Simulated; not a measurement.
Removal energies from the seaborgium ion Sg2+, [Rn] 5f14 6d3 7s1, by Delta-SCF beside the eigenvalue of the level emptied. Calculated with a radial shooting solver on a logarithmic mesh with Libxc functionals: scalar-relativistic Kohn-Sham, r2SCAN, spin-polarised, spherical densities, finite nucleus; meta-GGA in the generalised Kohn-Sham scheme; Fermi nuclear charge, rms radius of each element as measured or else 0.836 A^(1/3) + 0.57 fm. Open shells are filled with parallel spins first.

removed from,final configuration,Delta-SCF (eV),-eigenvalue (eV)
6d,[Rn] 5f14 6d2 7s1,26.440,21.428
7s,[Rn] 5f14 6d3,26.698,23.123
5f,[Rn] 5f13 6d3 7s1,56.815,48.087
6p,[Hg] 5f14 6p5 6d3 7s1,64.390,58.234

Time and hardware: 5 timed runs behind this took 0.3 to 0.34 s of wall time each (median 0.32 s), on one thread (processor not recorded).
